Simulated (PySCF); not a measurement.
Ranking problems on computed properties.

All species are isolated and taken at one optimised geometry (atoms past krypton carry core potentials, spin–orbit coupling is left out). Electronic properties by PySCF.

The conformers computed, where there is a choice (atom-mapped SMILES and torsion angles):
- `[CH3:1][O:2][CH:3]1[CH:4]=[CH:5]1`: C1–O2–C3–C4 -150°
- `[CH2+:1][c:2]1[cH:3][cH:4][cH:5][c:6]([C:7]([F:8])([F:9])[F:10])[cH:11]1`: C5–C6–C7–F8 -64°
- `[SiH3:1][CH2:2][BH-:3]1[NH2+:4][BH2-:5][NH2+:6]1`: Si1–C2–B3–N4 69°
- `[CH:1]#[C:2][CH2:3][CH2:4][OH:5]`: C2–C3–C4–O5 179°, H–O5–C4–C3 179°
- `[CH2:1]=[CH:2][C:3]([CH3:4])=[O:5]`: C1–C2–C3–C4 0°
- `[CH2:1]=[CH:2][CH2:3][CH:4]=[O:5]`: C1–C2–C3–C4 -132°, C2–C3–C4–O5 -4°
- `[CH3:1][O:2][SiH2:3][O:4][CH2:5][CH:6]=[O:7]`: C1–O2–Si3–O4 -153°, O2–Si3–O4–C5 55°, Si3–O4–C5–C6 -177°, O4–C5–C6–O7 -174°

**Question.** Rank by HOMO energy, lowest first (PBE0/def2-SVPD at PBE0-D3(BJ)/def2-SVP geometries).
A. `O=C=[N][Sn]([Cl])([N]=C=O)[N]=C=O`
B. `[CH3][In]([OH])[CH3]`
C. `[CH3][In]([CH3])[Cl]`
D. `COC1C=C1`

**Answer.** A (-9.47 eV), C (-7.66 eV), B (-7.54 eV), D (-7.29 eV).

**Question.** By how much do the two ends of that ranking differ?

**Answer.** By 2.18 eV, between `COC1C=C1` and `O=C=[N][Sn]([Cl])([N]=C=O)[N]=C=O`.

**Question.** Rank by smallest rotational constant, highest first (PBE0-D3(BJ)/def2-SVP).
A. `COC1C=C1`
B. `C=CC(C)=O`
C. `[O]=[Re](=[O])(=[O])[F]`
D. `[CH2+]C1=CC(C(F)(F)F)=CC=C1`
E. `C#CCCO`
F. `[SiH3]C[BH-]1[NH2+][BH2-][NH2+]1`

**Answer.** C (3.565 GHz), A (3.275 GHz), B (2.948 GHz), E (2.168 GHz), F (1.247 GHz), D (0.624 GHz).

**Question.** Rank by static isotropic polarisability, lowest first (PBE0/def2-SVPD at PBE0-D3(BJ)/def2-SVP geometries).
A. `C=CCC=O`
B. `[NH]=[Ta]([O][SiH3])([O][SiH3])[O][SiH3]`
C. `O=C=[N][Sn]([Cl])([N]=C=O)[N]=C=O`
D. `COC1C=C1`
E. `[CH3][In]([CH3])[OH]`
F. `[Cl][In]([CH3])[CH3]`

**Answer.** D (50.7 au), A (53.1 au), E (67.1 au), F (77.4 au), C (110.5 au), B (140.9 au).

**Question.** By how much do the two ends of that ranking differ?

**Answer.** By 90.2 au, between `[NH]=[Ta]([O][SiH3])([O][SiH3])[O][SiH3]` and `COC1C=C1`.

**Question.** Rank by dipole moment, highest first (wB97X-D/def2-SVPD at PBE0-D3(BJ)/def2-SVP geometries).
A. `FC(C#N)F`
B. `[O]=[Re](=[O])(=[O])[F]`
C. `C=CC(C)=O`
D. `CO[SiH2]OCC=O`

**Answer.** D (3.70 D), C (3.44 D), A (2.52 D), B (1.10 D).

**Question.** By how much do the two ends of that ranking differ?

**Answer.** By 2.60 D, between `CO[SiH2]OCC=O` and `[O]=[Re](=[O])(=[O])[F]`.

**Question.** Rank by electronic spatial extent ⟨r²⟩ about the centre of nuclear charge, lowest first (wB97X-D/def2-SVPD at PBE0-D3(BJ)/def2-SVP geometries).
A. `C=CC(C)=O`
B. `CO[SiH2]OCC=O`
C. `[CH2+]c1cccc(C(F)(F)F)c1`
D. `N#CC(F)F`
E. `[BH2-]1[NH2+][BH-](C[SiH3])[NH2+]1`

**Answer.** D (361 bohr²), A (435 bohr²), E (1007 bohr²), B (1417 bohr²), C (1711 bohr²).

**Question.** Rank by lowest singlet excitation, highest first (TDDFT PBE0/def2-SVPD at PBE0-D3(BJ)/def2-SVP geometries).
A. `COC1C=C1`
B. `OCCC#C`
C. `[Cl][Sn]([N]=C=O)([N]=C=O)[N]=C=O`
D. `[CH3][In]([CH3])[OH]`
E. `C(C=O)C=C`
F. `[CH3][In]([CH3])[Cl]`

**Answer.** B (6.59 eV), A (5.61 eV), D (5.37 eV), C (5.27 eV), F (5.03 eV), E (4.37 eV).

Wall-clock times: PBE0-D3(BJ)/def2-SVP geometry optimisation (6 runs, 5 to 18 atoms), 17 s to 1.9 min each on 1 to 2 threads; TDDFT wB97X-D/def2-SVPD (6 runs, 5 to 18 atoms), 16 s to 4.2 min each on 1 to 2 threads; TDDFT PBE0/def2-SVPD (7 runs, 10 to 18 atoms), 47 s to 14 min each on one thread. They ran on various AMD EPYC, Arm Neoverse and Intel Xeon processors (where recorded). The times give a sense of scale, and aren't a controlled comparison. Some hosts were shared with other jobs.
